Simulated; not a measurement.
The numbers below are computed, except where a source is named.
Hf LIV, configuration [Ar] 3d0.5 4d0.5 (fractional occupations, a model configuration).

Level of theory: scalar-relativistic Kohn-Sham, PBE, spin-polarised, spherical densities, finite nucleus; open shells are filled with parallel spins first (spin-orbit coupling, left out, can overturn this in heavy ions); Fermi nuclear charge, rms radius 5.347 fm (a radial shooting solver on a logarithmic mesh with Libxc functionals).

Energy parts (Ry):
| part | energy |
|---|---|
| total | -24606.3908 |
| kinetic | 27420.3354 |
| electron-nucleus | -54699.1552 |
| Hartree | 3021.2798 |
| exchange-correlation | -348.8508 |

Orbitals (lengths in bohr, moments of r in powers of bohr):
[
 {"orbital": "1s up", "occ.": "1", "eigenvalue (Ry)": "-5070.048", "<r>": "0.01899", "<r^4>": "6.620e-07", "<r^2>": "0.0004951"},
 {"orbital": "1s down", "occ.": "1", "eigenvalue (Ry)": "-5070.045", "<r>": "0.01899", "<r^4>": "6.620e-07", "<r^2>": "0.0004951"},
 {"orbital": "2s up", "occ.": "1", "eigenvalue (Ry)": "-1086.886", "<r>": "0.07973", "<r^4>": "0.00009638", "<r^2>": "0.007507"},
 {"orbital": "2s down", "occ.": "1", "eigenvalue (Ry)": "-1086.584", "<r>": "0.07972", "<r^4>": "0.00009632", "<r^2>": "0.007504"},
 {"orbital": "2p up", "occ.": "3", "eigenvalue (Ry)": "-988.5089", "<r>": "0.07103", "<r^4>": "0.00007393", "<r^2>": "0.006146"},
 {"orbital": "2p down", "occ.": "3", "eigenvalue (Ry)": "-988.2715", "<r>": "0.07101", "<r^4>": "0.00007386", "<r^2>": "0.006143"},
 {"orbital": "3s up", "occ.": "1", "eigenvalue (Ry)": "-418.1404", "<r>": "0.1953", "<r^4>": "0.002773", "<r^2>": "0.04347"},
 {"orbital": "3s down", "occ.": "1", "eigenvalue (Ry)": "-417.8177", "<r>": "0.1953", "<r^4>": "0.002773", "<r^2>": "0.04347"},
 {"orbital": "3p up", "occ.": "3", "eigenvalue (Ry)": "-388.7664", "<r>": "0.1921", "<r^4>": "0.002761", "<r^2>": "0.04263"},
 {"orbital": "3p down", "occ.": "3", "eigenvalue (Ry)": "-388.4333", "<r>": "0.1921", "<r^4>": "0.002761", "<r^2>": "0.04263"},
 {"orbital": "3d up", "occ.": "0.5", "eigenvalue (Ry)": "-360.4422", "<r>": "0.1700", "<r^4>": "0.001849", "<r^2>": "0.03337"},
 {"orbital": "3d down", "occ.": "0", "eigenvalue (Ry)": "-360.0217", "<r>": "0.1701", "<r^4>": "0.001850", "<r^2>": "0.03338"},
 {"orbital": "4d up", "occ.": "0.5", "eigenvalue (Ry)": "-194.0269", "<r>": "0.3582", "<r^4>": "0.03103", "<r^2>": "0.1468"},
 {"orbital": "4d down", "occ.": "0", "eigenvalue (Ry)": "-193.5820", "<r>": "0.3578", "<r^4>": "0.03088", "<r^2>": "0.1465"}
]

The highest occupied level is 4d up at -2639.9 eV. The configuration is held as typed, so some empty levels lie below it. The electron density at the nucleus is 1.281e+06 e/bohr^3 (large components only).

Run on one thread of a shared host, so times are rough (Arm Neoverse N1): 0.17 s of CPU time, 0.17 s wall, 13 iterations on 2189 mesh points.
